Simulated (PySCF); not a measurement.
Isomers of C2H7NSi, mass 73.035 u with the commonest isotopes. Theory: PBE0-D3(BJ)/def2-SVP geometry optimisation, gas phase (PySCF 2.14.0). One conformer each, none proved a minimum here; rigid rotors.

Task: Order these by rotational constant C, largest first.
A. `[CH2:1]=[CH:2][SiH2:3][NH2:4]` with C1–C2–Si3–N4 125°, C2–Si3–N4–H 161° and -58°
B. `C/N=C/[SiH3]`
C. `[CH2:1]=[N:2][SiH2:3][CH3:4]` with C1–N2–Si3–C4 122°

Result: C (3017 MHz), A (2885 MHz), B (2356 MHz).

Task: Order these by rotational constant B, smallest first.
A. `C/N=C/[SiH3]`
B. `[CH2:1]=[N:2][SiH2:3][CH3:4]` with C1–N2–Si3–C4 122°
C. `[CH2:1]=[CH:2][SiH2:3][NH2:4]` with C1–C2–Si3–N4 125°, C2–Si3–N4–H 161° and -58°

Result: A (2443 MHz), C (3119 MHz), B (3328 MHz).

Task: Order these by rotational constant A, largest first.
A. `[CH2:1]=[N:2][SiH2:3][CH3:4]` with C1–N2–Si3–C4 122°
B. `[CH2:1]=[CH:2][SiH2:3][NH2:4]` with C1–C2–Si3–N4 125°, C2–Si3–N4–H 161° and -58°
C. `C(/[SiH3])=N\C`

Result: C (30144 MHz), B (15255 MHz), A (14556 MHz).

```tsv
SMILES	point group	Ia (u·Å²)	Ib (u·Å²)	Ic (u·Å²)	κ	μa (D)	μb (D)	μc (D)
C=N[SiH2]C	C1	34.72	151.85	167.48	-0.95	0.12	0.12	1.12
C/N=C/[SiH3]	near Cs	16.77	206.84	214.51	-0.99	0.92	1.17	0.01
C=C[SiH2]N	C1	33.13	162.02	175.18	-0.96	0.47	0.75	0.74
```

Cost: 3 timed runs behind this (PBE0-D3(BJ)/def2-SVP geometry optimisation; inputs of 11 atoms) took 17 to 37 s of wall time each, on one thread of Arm Neoverse N1 or Arm Neoverse V1 (where recorded). Some hosts were shared with other jobs, which can slow a run.
